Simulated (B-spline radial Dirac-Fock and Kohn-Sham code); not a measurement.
**Magnetic form factor of the 4d shell of Ac⁵⁰⁺**

System: Ac⁵⁰⁺ in the configuration [Kr] 4d3.

The computed values come from an atomic code on a B-spline grid: relativistic Hartree-Fock (Dirac-Fock) wave functions, averaged over the configuration. ⟨j_K⟩ is the integral of the 4d radial density with the spherical Bessel function j_K(4πsr), s = sin θ/λ.

```
s (Å⁻¹)    ⟨j0⟩    ⟨j2⟩    ⟨j4⟩
      0  1.0000  0.0000  0.0000
   0.05  0.9978  0.0009  0.0000
   0.06  0.9969  0.0013  0.0000
   0.08  0.9944  0.0022  0.0000
    0.1  0.9913  0.0035  0.0000
   0.12  0.9875  0.0050  0.0000
   0.15  0.9806  0.0077  0.0000
   0.18  0.9721  0.0111  0.0000
   0.23  0.9548  0.0179  0.0001
   0.28  0.9337  0.0262  0.0002
   0.34  0.9036  0.0378  0.0005
   0.42  0.8562  0.0559  0.0012
   0.52  0.7872  0.0814  0.0027
   0.64  0.6937  0.1143  0.0059
   0.79  0.5682  0.1550  0.0124
   0.98  0.4099  0.1988  0.0253
    1.2  0.2476  0.2299  0.0463
   1.48  0.0975  0.2324  0.0778
```

Radial moments of the shell: ⟨r²⟩ = 0.1182, ⟨r⁴⟩ = 0.02035, ⟨r⁶⟩ = 0.004574 in powers of bohr.
